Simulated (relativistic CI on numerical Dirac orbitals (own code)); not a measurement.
## Forbidden lines of Pa LXXI

Computed by Dirac-Coulomb-Breit CI, orbitals from a KLI potential per configuration, model QED (radiative potential, 1s self-energy scaled to tabulated hydrogen-like ionisation energies), unscaled Slater integrals (own radial code, finite nucleus).

CI space (outside the closed core [Ne]): 3s2 3p6 3d3, 3s2 3p5 3d4, 3s 3p6 3d4, 3s2 3p6 3d2 4s, 3s2 3p6 3d2 4p, 3s2 3p6 3d2 4d, 3s2 3p5 3d3 4s, 3s2 3p6 3d2 4f, 3s2 3p5 3d3 4p, 3s 3p6 3d3 4s, 3s2 3p6 3d 4s 4p, 3p6 3d5, 3p5 3d6, 3p5 3d5 4s, 3s2 3p6 3d 4s2, 3s2 3p6 4s2 4p, 3s2 3p6 4s2 4d, 3p6 3d4 4s, 3p5 3d4 4s2. Double excitations out of closed p, d and f shells are left out; levels of such configurations are missing from the list, as are those of other unlisted configurations, and high levels can miss mixing partners. These lack a partner that the ground configuration has and come out too high: 3s2 3p5 3d3 4p.

```
λ vac (Å)                       Lower                       Upper  Type   A (s⁻¹)  log gf
   13.243   3s2 3p5 3d4 4I°_15/2 [88]  3s2 3p5 3d4 2I°_13/2 [186]    M1  4.04e+09   -2.83
   13.324   3s2 3p5 3d4 6F°_11/2 [86]   3s2 3p5 3d4 4F°_9/2 [183]    M1  1.83e+09   -3.31
   13.484   3s2 3p5 3d4 2I°_13/2 [95]  3s2 3p5 3d4 2I°_13/2 [186]    M1  2.15e+09   -3.09
   14.188  3s2 3p5 3d4 2H°_11/2 [113]  3s2 3p5 3d4 2I°_13/2 [186]    M1  6.94e+08   -3.53
   52.852      3s2 3p6 3d3 4F_7/2 [8]     3s2 3p6 3d3 2D_5/2 [32]    M1  2.09e+07   -4.28
   56.290     3s2 3p6 3d3 4P_3/2 [11]     3s2 3p6 3d3 2D_5/2 [32]    M1  4.22e+07   -3.92
   57.456     3s2 3p6 3d3 4P_5/2 [14]     3s2 3p6 3d3 2D_5/2 [32]    M1  3.21e+07   -4.02
   57.882      3s2 3p6 3d3 2H_9/2 [4]     3s2 3p6 3d3 2F_7/2 [15]    M1  1.09e+07   -4.36
   57.898      3s2 3p6 3d3 2G_7/2 [5]     3s2 3p6 3d3 2F_5/2 [16]    M1  1.80e+07   -4.27
   58.335      3s2 3p6 3d3 2G_7/2 [5]     3s2 3p6 3d3 2F_7/2 [15]    M1  1.34e+07   -4.26
   59.323      3s2 3p6 3d3 4F_5/2 [2]     3s2 3p6 3d3 4P_3/2 [11]    M1  3.25e+07   -4.16
   59.805      3s2 3p6 3d3 2D_5/2 [7]     3s2 3p6 3d3 2D_3/2 [17]    M1  4.00e+07   -4.07
   59.955     3s2 3p6 3d3 4P_3/2 [11]     3s2 3p6 3d3 2P_3/2 [30]    M1  4.77e+07   -3.99
   60.350      3s2 3p6 3d3 4P_3/2 [3]     3s2 3p6 3d3 4P_5/2 [14]    M1  4.42e+07   -3.84
   61.280     3s2 3p6 3d3 4P_5/2 [14]     3s2 3p6 3d3 2P_3/2 [30]    M1  4.41e+07   -4.00
   61.398     3s2 3p6 3d3 2F_5/2 [16]     3s2 3p6 3d3 2D_5/2 [32]    M1  2.62e+07   -4.05
   61.443      3s2 3p6 3d3 4F_7/2 [8]     3s2 3p6 3d3 2G_9/2 [25]    M1  7.06e+07   -3.40
   61.693      3s2 3p6 3d3 4P_3/2 [3]     3s2 3p6 3d3 4P_3/2 [11]    M1  7.58e+07   -3.76
   61.758      3s2 3p6 3d3 2H_9/2 [4]    3s2 3p6 3d3 2H_11/2 [12]    M1  2.53e+07   -3.76
   62.744      3s2 3p6 3d3 4P_1/2 [6]     3s2 3p6 3d3 2P_1/2 [13]    M1  7.92e+07   -4.03
   62.919   3s2 3p5 3d4 4I°_13/2 [42]   3s2 3p5 3d4 4I°_15/2 [88]    M1  2.69e+07   -3.59
   63.352     3s2 3p6 3d3 4F_9/2 [10]     3s2 3p6 3d3 2G_9/2 [25]    M1  5.15e+07   -3.51
   63.690      3s2 3p6 3d3 4F_5/2 [2]      3s2 3p6 3d3 4F_7/2 [8]    M1  9.14e+07   -3.35
   63.849   3s2 3p5 3d4 2K°_15/2 [43]   3s2 3p5 3d4 4I°_15/2 [88]    M1  2.84e+07   -3.56
   64.660      3s2 3p6 3d3 2D_3/2 [1]      3s2 3p6 3d3 4P_3/2 [3]    M1  5.39e+07   -3.87
   65.520      3s2 3p6 3d3 2H_9/2 [4]     3s2 3p6 3d3 4F_9/2 [10]    M1  4.39e+07   -3.55
   66.100      3s2 3p6 3d3 2G_7/2 [5]     3s2 3p6 3d3 4F_9/2 [10]    M1  2.45e+07   -3.80
   67.485      3s2 3p6 3d3 2D_3/2 [1]      3s2 3p6 3d3 4F_5/2 [2]    M1  6.89e+07   -3.55
   68.314      3s2 3p6 3d3 2G_7/2 [5]      3s2 3p6 3d3 4F_7/2 [8]    M1  2.30e+07   -3.89
   69.433      3s2 3p6 3d3 2D_5/2 [7]     3s2 3p6 3d3 2F_5/2 [16]    M1  2.47e+07   -3.97
```

Terms are leading LS components. Brackets give the number of a level in order of energy, since labels repeat. The list gives strong lines, with weight on those to low levels, among the lowest 200 of 2277 levels, so that lines to higher ones, which can be the strongest, are missing. Levels whose partners in the same complex of configurations lie outside the list can be far off, and so can their lines. Rates are taken at the computed energies, electric ones in the length gauge.

At this charge energies of transitions that change n are usually good to better than 1 %, and those within a shell (Δn = 0) to a few per cent.

LS names give the leading component of a level, which can be under half, so a name can repeat, a term be missing and a line seem to break the LS rules.

The calculation behind this took 0.98 s on one thread of Intel Xeon 6975P-C (Granite Rapids). The host was shared with other jobs.
